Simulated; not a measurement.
The numbers below are computed, except where a source is named.
Sg4+, configuration [Rn] 5f13 6d2 7s1 (not the ground configuration). Level of theory: scalar-relativistic Kohn-Sham, r2SCAN, spin-polarised, spherical densities, finite nucleus; open shells are filled with parallel spins first (spin-orbit coupling, left out, can overturn this in heavy ions); meta-GGA in the generalised Kohn-Sham scheme; Fermi nuclear charge, rms radius 5.97 fm (estimated from 0.836 A^(1/3) + 0.57 fm) (a radial shooting solver on a logarithmic mesh with Libxc functionals).

Unscreened Slater integrals over Kohn-Sham orbitals (cm^-1). They are taken over the spin-up orbitals.

F0(7s,7s): 84001
F0(7s,6d): 92825
G2(7s,6d): 32306
F0(7s,5f): 105900
G3(7s,5f): 6159.3
F0(7s,6p): 99672
G1(7s,6p): 12782
F0(6d,6d): 109340
F2(6d,6d): 59438
F4(6d,6d): 40224
F0(6d,5f): 134460
F2(6d,5f): 42413
F4(6d,5f): 21726
G1(6d,5f): 16820
G3(6d,5f): 14509
G5(6d,5f): 11524
F0(6d,6p): 123570
F2(6d,6p): 61861
G1(6d,6p): 69843
G3(6d,6p): 44202
F0(5f,5f): 235970
F2(5f,5f): 119440
F4(5f,5f): 79118
F6(5f,5f): 58567
F0(5f,6p): 172980
F2(5f,6p): 71738
G2(5f,6p): 38247
G4(5f,6p): 29735
F0(6p,6p): 148790
F2(6p,6p): 81760

Derived for the open shells (J is the average intra-shell exchange parameter used in DFT+U). 5f: F4/F2 = 0.662, F6/F2 = 0.490, J = (286 F2 + 195 F4 + 250 F6)/6435 = 9981 cm^-1. 6d: Racah B = F2/49 - 5 F4/441 = 757.0 cm^-1, C = 35 F4/441 = 3192 cm^-1, C/B = 4.22, F4/F2 = 0.677, J = (F2 + F4)/14 = 7119 cm^-1.

The calculation behind this took 0.3 s of wall time on one thread (processor not recorded).
